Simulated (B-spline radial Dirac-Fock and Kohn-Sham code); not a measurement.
# Total and shell-resolved photoionisation of Ra

System: the Ra atom, configuration [Rn] 7s2.

Input of the calculation (task.json; shells as n, l, electrons):

```json
{"items": [{
  "Z": 88,
  "q": 0,
  "cfg": [[1, 0, 2], [2, 0, 2], [2, 1, 6], [3, 0, 2], [3, 1, 6], [3, 2, 10], [4, 0, 2], [4, 1, 6], [4, 2, 10], [4, 3, 14], [5, 0, 2], [5, 1, 6], [5, 2, 10], [6, 0, 2], [6, 1, 6], [7, 0, 2]],
  "A": 226,
  "rrms": 5.7211,
  "do": ["binding", "quiet", "photo"],
  "hv": [113.0, 120.0, 139.0, 417.0, 544.0, 2110.0, 3460.0, 4590.0, 4920.0, 5170.0, 5840.0, 9140.0, 9400.0, 13500.0, 15100.0, 15400.0, 20000.0, 45400.0, 65000.0, 66400.0, 81200.0, 91600.0, 124000.0, 141000.0]
}]}
```

Run with: `python xray_run.py task.json out`

Method: independent-particle photoionisation in a Dirac-Hartree-Slater potential with a Latter tail, all multipoles, thresholds from Dirac-Fock ΔSCF. Computed with an atomic code on a B-spline grid.

Computed thresholds (eV): K 103916.7, L1 19246.4, L2 18491.7, L3 15452.3, M1 4837.3, M2 4497.9, M3 3799.5, M4 3258.2, M5 3115.5, N1 1223.2, N2 1072.1, N3 892.8, N4 649.2, N5 615.9, N6 294.8, N7 286.9, O1 265.2, O2 206.9, O3 168.0, O4 80.26, O5 74.67, P1 42.33, P2 24.78, P3 18.80, Q1 4.35.

| photon energy (eV) | total (b) | K (%) | L (%) | M (%) | N (%) | O (%) | P (%) | Q (%) | tabulated (b) |
| --- | --- | --- | --- | --- | --- | --- | --- | --- | --- |
| 113 | 5.966e+06 | – | – | – | – | 94.7 | 5.2 | 0.1 | – |
| 120 | 4.520e+06 | – | – | – | – | 93.9 | 6.0 | 0.1 | – |
| 139 | 2.260e+06 | – | – | – | – | 90.7 | 9.1 | 0.2 | – |
| 417 | 4.142e+06 | – | – | – | 88.7 | 10.3 | 1.0 | 0.0 | – |
| 544 | 4.462e+06 | – | – | – | 91.3 | 8.0 | 0.7 | 0.0 | – |
| 2110 | 544100 | – | – | – | 88.4 | 10.9 | 0.8 | 0.0 | 536300 |
| 3460 | 629300 | – | – | 71.5 | 24.5 | 3.7 | 0.3 | 0.0 | 641200 |
| 4590 | 385200 | – | – | 76.0 | 20.3 | 3.3 | 0.3 | 0.0 | 383000 |
| 4920 | 339500 | – | – | 77.0 | 19.5 | 3.3 | 0.3 | 0.0 | 337600 |
| 5170 | 301100 | – | – | 77.0 | 19.4 | 3.3 | 0.3 | 0.0 | 299300 |
| 5840 | 223600 | – | – | 76.9 | 19.4 | 3.4 | 0.3 | 0.0 | 222000 |
| 9140 | 72810 | – | – | 76.5 | 19.4 | 3.7 | 0.4 | 0.0 | 72400 |
| 9400 | 67800 | – | – | 76.5 | 19.3 | 3.7 | 0.4 | 0.0 | 67430 |
| 13500 | 26750 | – | – | 76.2 | 19.4 | 3.9 | 0.5 | 0.0 | 26580 |
| 15100 | 19980 | – | – | 76.1 | 19.4 | 4.0 | 0.5 | 0.0 | 19910 |
| 15400 | 18980 | – | – | 76.1 | 19.4 | 4.0 | 0.5 | 0.0 | – |
| 20000 | 37280 | – | 74.3 | 19.5 | 5.0 | 1.1 | 0.1 | 0.0 | 37410 |
| 45400 | 4386 | – | 75.5 | 18.5 | 4.8 | 1.1 | 0.2 | 0.0 | 4390 |
| 65000 | 1669 | – | 75.7 | 18.3 | 4.8 | 1.1 | 0.2 | 0.0 | 1671 |
| 66400 | 1576 | – | 75.7 | 18.3 | 4.8 | 1.1 | 0.2 | 0.0 | 1577 |
| 81200 | 912.3 | – | 75.7 | 18.2 | 4.8 | 1.1 | 0.2 | 0.0 | 913.5 |
| 91600 | 657.0 | – | 75.8 | 18.2 | 4.8 | 1.1 | 0.2 | 0.0 | 657.7 |
| 124000 | 1303 | 77.9 | 16.7 | 4.0 | 1.1 | 0.2 | 0.0 | 0.0 | 1315 |
| 141000 | 935.3 | 78.3 | 16.4 | 3.9 | 1.0 | 0.2 | 0.0 | 0.0 | 945.1 |

Tabulated values: Elam, Ravel and Sieber (2002) photoabsorption table (xraylib 4.2).

Q: With what power of the photon energy does the total fall between 124000 and 141000 eV?

A: As E^-2.58. The non-relativistic Born limit for an s electron far above threshold is E^-3.5; near threshold and at relativistic energies the fall is slower.

Run: 9.1 s of CPU time on 1 thread of Neoverse-V1 (shared host), peak memory 0.50 GiB.
